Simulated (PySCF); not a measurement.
## Po²⁺ (polonium, charge +2) across methods

[Xe] 4f14 5d10 6s2 6p2, high-spin 3P determinant. Computed with PySCF 2.14 in def2-TZVPPD with the def2 core potential (60 electrons) (7s6p4d2f, 59 functions), with a scalar-relativistic core potential.

```
method  E (hartree)  mean ε 6s α (eV)  mean ε 6s β (eV)  mean ε 6p α (eV)  Σ⟨r²⟩ (bohr²)   ⟨S²⟩
r2SCAN    -236.9341           -35.056           -33.113           -22.235          45.53  2.003
   UHF   -235.81692           -40.489           -35.905           -25.952          46.03  2.007
   LDA    -236.5070           -34.757           -33.589           -21.945          45.67  2.001
  PBE0    -236.8326           -36.235           -34.105           -23.044          45.61  2.002
 B3LYP    -236.9043           -35.809           -34.097           -22.718          45.70  2.001
   PBE    -236.8508           -34.450           -33.065           -21.820          45.64  2.001
  PW91    -236.9357           -34.533           -33.157           -21.885          45.63  2.001
  BP86    -236.9761           -34.577           -33.274           -21.928          45.56  2.001
```

(1) Estimate the same row for M06-2X.

Energies and moments cover only the electrons outside the core potential. Spin-orbit coupling is strong in this species (close to jj coupling), so the high-spin LS determinant is a model state, not a physical level.

## Answers

(1) E (hartree) = -236.7192; mean ε 6s α (eV) = -38.502; mean ε 6s β (eV) = -34.904; mean ε 6p α (eV) = -24.390; Σ⟨r²⟩ (bohr²) = 45.44; ⟨S²⟩ = 2.005.
